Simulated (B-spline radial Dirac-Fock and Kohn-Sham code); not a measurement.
# Elastic scattering of 12.8 keV electrons by atomic tennessine

Method: relativistic (Dirac) partial waves in the static field of the Dirac-Fock atom with Furness-McCarthy exchange, without polarisation or absorption potentials. Computed with a radial B-spline solver.

Input of the calculation (task.json; shells as n, l, electrons):

```json
{"items": [{
  "Z": 117,
  "q": 0,
  "cfg": [[1, 0, 2], [2, 0, 2], [2, 1, 6], [3, 0, 2], [3, 1, 6], [3, 2, 10], [4, 0, 2], [4, 1, 6], [4, 2, 10], [4, 3, 14], [5, 0, 2], [5, 1, 6], [5, 2, 10], [5, 3, 14], [6, 0, 2], [6, 1, 6], [6, 2, 10], [7, 0, 2], [7, 1, 5]],
  "A": 294,
  "rrms": 6.1289,
  "do": "elastic",
  "energies": [[12800.0, 0]],
  "theta": [5, 10, 15, 20, 25, 30, 35, 40, 45, 50, 55, 60, 65, 70, 75, 80, 85, 90, 95, 100, 105, 110, 115, 120, 125, 130, 135, 140, 145, 150, 155, 160, 165, 170, 175]
}]}
```

Command: `python xray2_run.py task.json out`

| θ (°) | dσ/dΩ (a₀²/sr) | Sherman function |
| --- | --- | --- |
| 5 | 26.2 | 0.001 |
| 10 | 3.47 | -0.001 |
| 15 | 1.08 | -0.009 |
| 20 | 0.487 | -0.012 |
| 25 | 0.255 | 0.004 |
| 30 | 0.148 | 0.038 |
| 35 | 0.0938 | 0.072 |
| 40 | 0.0631 | 0.080 |
| 45 | 0.0449 | 0.041 |
| 50 | 0.0338 | -0.042 |
| 55 | 0.0271 | -0.141 |
| 60 | 0.0231 | -0.216 |
| 65 | 0.0205 | -0.237 |
| 70 | 0.0187 | -0.197 |
| 75 | 0.0171 | -0.110 |
| 80 | 0.0155 | 0.007 |
| 85 | 0.0137 | 0.141 |
| 90 | 0.0117 | 0.281 |
| 95 | 0.00954 | 0.419 |
| 100 | 0.00749 | 0.545 |
| 105 | 0.00568 | 0.627 |
| 110 | 0.00428 | 0.599 |
| 115 | 0.00343 | 0.363 |
| 120 | 0.00325 | -0.067 |
| 125 | 0.00376 | -0.447 |
| 130 | 0.00495 | -0.607 |
| 135 | 0.00675 | -0.605 |
| 140 | 0.00905 | -0.536 |
| 145 | 0.0117 | -0.450 |
| 150 | 0.0145 | -0.367 |
| 155 | 0.0173 | -0.291 |
| 160 | 0.0199 | -0.223 |
| 165 | 0.0221 | -0.162 |
| 170 | 0.0238 | -0.105 |
| 175 | 0.0249 | -0.052 |

The total elastic cross section is 4.08 a₀², the first transport cross section 0.183 a₀² and the second, weighted with (3/2) sin²θ, 0.280 a₀². The mean deflection is ⟨1 − cos θ⟩ = 0.0448, and 1.3 % of the collisions scatter beyond 90°.

On this grid of angles the cross section has a minimum near 120°.
